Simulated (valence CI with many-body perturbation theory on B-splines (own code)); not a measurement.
**Hyperfine factors and g values of Pa68+**

Computed by valence CI with perturbative core correlation (CI+MBPT): five valence electrons over a frozen Dirac-Fock core [Ar], radial functions for each j: 7 s, 7 p, 8 d, 6 f, 4 g, 1 h, with the one-electron correlation potential Σ1, the two-electron term Σ2, the three-electron term Σ3, Breit, model QED; selected CI, second order for the rest (own B-spline code, finite nucleus).

No measured spectrum was set against this ion. As an estimate, large intervals hold to a few tenths of a per cent, small ones and those within an open d or f shell to about a per cent. The list stops below the first excitations out of the core. Only levels of the ground parity were solved; by the run's estimate the other parity begins above the list, which can be wrong where configurations are misplaced.

A/g_I is the dipole constant over the nuclear g factor μ/I (μ in nuclear magnetons, uniformly magnetised nucleus), B/Q the quadrupole constant per barn. Both hold the static response of the core; the bare values leave it out. Large factors of s and p1/2 electrons are usually good to 5 to 10 %; those of open d and f shells near neutrality can be off by tens of per cent, and small factors of p3/2, d and f electrons come from cancelling terms and can be off by a factor of two or in sign, in half-filled shells by more. B is blank for J = 1/2, where it vanishes, and for nearly pure S terms. Energies count from the lowest level.

Levels are named by their leading jj configuration (3d3/2^4 stands for four electrons in 3d with j = 3/2), which in mixed levels can hold well under half, so a name can repeat and another be missing. Letters in brackets count levels of one name in rising energy.

```tsv
Level	E (cm⁻¹)	g	A/g_I (MHz)	A/g_I bare	B/Q (MHz/b)	B/Q bare
(3d3/2^4 3d5/2) J=5/2	0	1.218	79200	81000	161000	161000
(3d3/2^3 3d5/2^2) J=5/2 [a]	1395300	1.306	45300	47600	51900	51800
(3d3/2^3 3d5/2^2) J=7/2 [a]	1506300	1.155	90500	91900	168000	168000
(3d3/2^3 3d5/2^2) J=11/2	1509300	1.081	119000	120000	-17200	-17900
(3d3/2^3 3d5/2^2) J=3/2 [a]	1534700	1.102	121000	122000	139000	139000
(3d3/2^3 3d5/2^2) J=9/2	1579300	1.118	106000	107000	175000	175000
(3d3/2^3 3d5/2^2) J=5/2 [b]	1627800	1.113	109000	110000	-18400	-18400
(3d3/2^3 3d5/2^2) J=7/2 [b]	1669500	1.052	130000	131000	-190000	-191000
(3d3/2^3 3d5/2^2) J=1/2	1688200	1.700	-65500	-60800		
(3d3/2^3 3d5/2^2) J=3/2 [b]	1880900	0.804	208000	208000	-193000	-194000
```

Problem. Take the isotope of mass number 231, with I = 3/2, μ = 1.99 μN and Q = -1.72 b. What is the hyperfine structure of (3d3/2^3 3d5/2^2) J=7/2 [b]?

Solution. From the table A = 173000 MHz, B = 327000 MHz. Shifts from the centre of gravity in MHz: F = 2: -993000, F = 3: -707000, F = 4: -109000, F = 5: 990000.

Time and hardware: the run behind this took 84 s (wall time) on one thread of Arm Neoverse V1. The host was shared with other jobs.
